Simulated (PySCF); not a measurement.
The vertical singlet excitations below were computed for one of the candidates. Computed with TDDFT wB97X-D/def2-SVPD, vertical, gas phase, core orbitals frozen in the response in PySCF 2.14.0, density-fitted response routines. Geometries: GFN2-xTB, one conformer each.

```tsv
state	ν̃ (cm⁻¹)	f	main configurations (H = HOMO, L = LUMO)
S1	39800	0.305	H→L (98%)
S2	44980	0.0030	H-1→L (93%)
S3	48130	0.050	H→L+1 (83%)
S4	52730	0.0078	H→L+2 (75%)
S5	54260	0.165	H→L+3 (64%), H→L+5 (13%)
S6	55840	0.066	H→L+5 (69%), H→L+4 (17%)
S7	58030	0.017	H→L+4 (68%), H→L+5 (9%)
S8	61060	0.0034	H→L+6 (58%), H→L+7 (8%)
```

Question: Which structure fits?
A. `c1nnncc1F`
B. `FC1=CN=CN=N1`
C. `C=CN(CC)N=C`

Answer: C. Its S1, at 4.93 eV, is the highest among the candidates; the nearest of the others has S1 at 3.87 eV. S1 is HOMO→LUMO (98%). Löwdin shares by element: HOMO carbon 51% or more, nitrogen 27% or more (atoms not listed hold the other 22%); LUMO carbon 48% or more, nitrogen 24% or more (atoms not listed hold the other 28%). At the same level the other candidates give, for their lowest levels:
- `Fc1cncnn1`: 3.26 eV (f 0.005); 4.31 eV (f 0.000); 5.59 eV (f 0.000); 5.60 eV (f 0.089); 6.41 eV (f 0.000); T1 2.61 eV; HOMO -9.40, LUMO -0.79 eV
- `Fc1cnnnc1`: 3.87 eV (f 0.000); 3.90 eV (f 0.004); 4.41 eV (f 0.005); 4.50 eV (f 0.000); 5.99 eV (f 0.023); T1 2.92 eV; HOMO -9.45, LUMO -0.37 eV

Shape of the structure used: `[CH2:1]=[CH:2][N:3]([CH2:4][CH3:5])[N:6]=[CH2:7]`: C1–C2–N3–C4 175°, C2–N3–C4–C5 -90°, C2–N3–N6–C7 175°.
Triplets come from the Tamm–Dancoff approximation.

Cost: 3 timed runs behind this (TDDFT wB97X-D/def2-SVPD; inputs of 9 to 17 atoms) took 13 to 38 s of wall time each, on one thread of Arm Neoverse V2 (where recorded). Some hosts were shared, so the times are rough.
